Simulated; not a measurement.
Results of a calculation; reference values are marked as such.
The nobelium ion No22+, configuration [Hg].

Level of theory: non-relativistic Kohn-Sham, LDA (Slater exchange, Perdew-Wang correlation), spin-unpolarised, spherical densities, point nucleus; relativity is left out, which matters for an element this heavy (a radial shooting solver on a logarithmic mesh with Libxc functionals).

Energy parts (eV):
| part | energy |
|---|---|
| total | -887471.41 |
| kinetic | 887277.95 |
| electron-nucleus | -2062743.95 |
| Hartree | 301105.50 |
| exchange-correlation | -13110.91 |

Orbitals (lengths in bohr, moments of r in powers of bohr; r(max) is where P^2 peaks):
orbital  occ.  eigenvalue (eV)    r(max)
1s          2        -124936.0  0.009845
2s          2        -22572.28   0.05312
2p          6        -21935.21   0.04104
3s          2        -6280.442    0.1426
3p          6        -5961.186    0.1333
3d         10        -5362.686    0.1034
4s          2        -2050.066    0.3064
4p          6        -1897.063    0.3021
4d         10        -1610.021    0.2880
4f         14        -1209.269    0.2385
5s          2        -830.8610    0.6021
5p          6        -764.8475    0.6125
5d         10        -645.0748    0.6340
6s          2        -437.5238     1.093

The highest occupied level is 6s at -437.52 eV. The density falls to 0.001 e/bohr^3 at r = 2.01 bohr.

Time and hardware: the run behind this took 0.11 s on one thread (processor not recorded).
